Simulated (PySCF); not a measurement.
Several molecules and their computed UV-vis stick spectra, shuffled. Level of theory: PySCF 2.14.0, density-fitted response routines, TDDFT B3LYP/def2-SVPD, vertical, gas phase, core orbitals frozen in the response. Geometries: GFN2-xTB; one conformer of each isolated species. Triplets are in the Tamm–Dancoff approximation. Ions are computed without counter-ions or solvent.

A. `C(N1[SiH2]N[SiH2]1)(C)C`
B. `SC[Si+](C)C`
C. `C=C[SiH2]O[SiH2]F`
D. `Clc1pcoc1C1CC1`
E. `C=CCN[SiH2][SiH2]N`

Lowest singlet levels (six at most, fewer where fewer were computed) with oscillator strengths:

1. 4.92 eV (f 0.163); 6.07 eV (f 0.011); 6.17 eV (f 0.000); 6.22 eV (f 0.003); 6.88 eV (f 0.005); 6.95 eV (f 0.015); T1 3.79 eV
2. 4.64 eV (f 0.056); 5.48 eV (f 0.027); 5.73 eV (f 0.000); 5.83 eV (f 0.000); 5.86 eV (f 0.010); 6.10 eV (f 0.007); T1 3.14 eV
3. 4.57 eV (f 0.007); 5.25 eV (f 0.002); 5.73 eV (f 0.001); 5.95 eV (f 0.002); 6.31 eV (f 0.001); 6.44 eV (f 0.006); T1 4.42 eV
4. 4.89 eV (f 0.003); 5.33 eV (f 0.004); 5.61 eV (f 0.062); 6.01 eV (f 0.007); 6.21 eV (f 0.004); 6.29 eV (f 0.049); T1 4.47 eV
5. 6.38 eV (f 0.005); 6.72 eV (f 0.115); 6.88 eV (f 0.041); 7.28 eV (f 0.189); 7.35 eV (f 0.004); 7.36 eV (f 0.023); T1 4.32 eV

Problem. Which spectrum belongs to which structure?

Solution. 1 = B, 2 = D, 3 = A, 4 = E, 5 = C.
- A: S1 at 4.57 eV, HOMO→LUMO (99%); Löwdin shares by element: HOMO nitrogen 65%, carbon 14% or more (atoms not listed hold the other 21%); LUMO silicon 40%, hydrogen 15% or more (atoms not listed hold the other 45%); HOMO -6.24 and LUMO -0.63 eV.
- B: S1 at 4.92 eV, HOMO→LUMO (95%); Löwdin shares by element: HOMO sulfur 57%, carbon 17% or more, silicon 12%, hydrogen 4% or more; LUMO silicon 49%, carbon 20% or more, sulfur 17%; HOMO -12.24 and LUMO -6.83 eV.
- C: S1 at 6.38 eV, HOMO-1→LUMO (86%), HOMO-2→LUMO (10%); Löwdin shares by element: HOMO carbon 69%, silicon 9% or more, hydrogen 5% or more (atoms not listed hold the other 16%); LUMO carbon 67%, silicon 11% or more, hydrogen 5% or more (atoms not listed hold the other 17%); HOMO -7.87 and LUMO -0.86 eV.
- D: S1 at 4.64 eV, HOMO→LUMO (86%), HOMO-1→LUMO (11%); Löwdin shares by element: HOMO carbon 55% or more, phosphorus 10% (atoms not listed hold the other 35%); LUMO carbon 38% or more, phosphorus 36%, oxygen 15%; HOMO -6.41 and LUMO -1.28 eV; point group Cs, 2 of its 6 listed states under f = 0.0005.
- E: S1 at 4.89 eV, HOMO→LUMO (97%); Löwdin shares by element: HOMO nitrogen 52% or more, carbon 15% or more, silicon 10% or more (atoms not listed hold the other 23%); LUMO silicon 45%, hydrogen 8% or more, nitrogen 7% or more (atoms not listed hold the other 40%); HOMO -6.52 and LUMO -0.72 eV.
A and D have S1 within 0.07 eV of each other; their strongest listed levels stand at 4.57 eV (f 0.007) and 4.64 eV (f 0.056).
B and E have S1 within 0.03 eV of each other; their strongest listed levels stand at 4.92 eV (f 0.163) and 5.61 eV (f 0.062).

Cost: 5 timed runs behind this (TDDFT B3LYP/def2-SVPD; inputs of 13 to 19 atoms) took 19 s to 1.8 min of wall time each (median 42 s), on one thread of various Arm Neoverse and Intel Xeon processors (where recorded). Some hosts were shared, so the times are rough.
